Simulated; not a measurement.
Reaction (formal exchange of groups at the Si–C bond): `O/C([SiH3])=C\Cl` + `CO[SiH](N)N` → `N[SiH](N)O[SiH3]` + `C/C(O)=C/Cl`

Calculated with an electronic-structure code (gas phase, PBE0-D4/def2-TZVP geometries, no zero-point term in ΔE). CCSD(T)/CBS is the MP2 limit (def2-TZVPP, def2-QZVPP) plus CCSD(T) − MP2 in def2-TZVPP, frozen cores. Double bonds are as drawn, so ΔE can hold a change between cis and trans. Functionals use def2-TZVPP. B3LYP here is the variant with VWN-RPA as its local correlation; programs differ in this. Each species was taken in one conformer, which may not be the lowest.

```tsv
level	ΔE (kcal/mol)
PBE0-D4	-42.7
B3LYP-D4	-43.1
```

**Question.** What does CCSD(T)/CBS give? (An estimate is asked.)

**Answer.** The calculation gave: -44.6 kcal/mol. The listed levels differ from it by 1.9, 1.5 kcal/mol.

Largest T1 diagnostic among the species: 0.013.

In def2-TZVPP, CCSD(T) changes the Hartree–Fock value by +3.6 kcal/mol (the triples alone add +0.8 kcal/mol) and MP2 changes it by +2.0 kcal/mol. From PBE to PBE0 (25 % exact exchange), in def2-TZVPP and without D4, ΔE moves by −2.4 kcal/mol.

CCSD(T)/CBS has its own doubt, a few kJ/mol and more with outer-core shells, so smaller differences from it don't rank the levels.

Wall-clock times of runs on species here (10 to 13 atoms): PBE0-D4/def2-TZVPP single point (4 runs), 1.5 to 15 s each on 2 to 4 threads, plus one NVIDIA H100 GPU for 2 of the runs; PBE0-D4/def2-TZVP vibrational analysis, 89 s on 4 threads. They ran on various AMD EPYC and Intel Xeon processors. The hosts and some GPUs were shared, so the times are rough. The program was a development build.
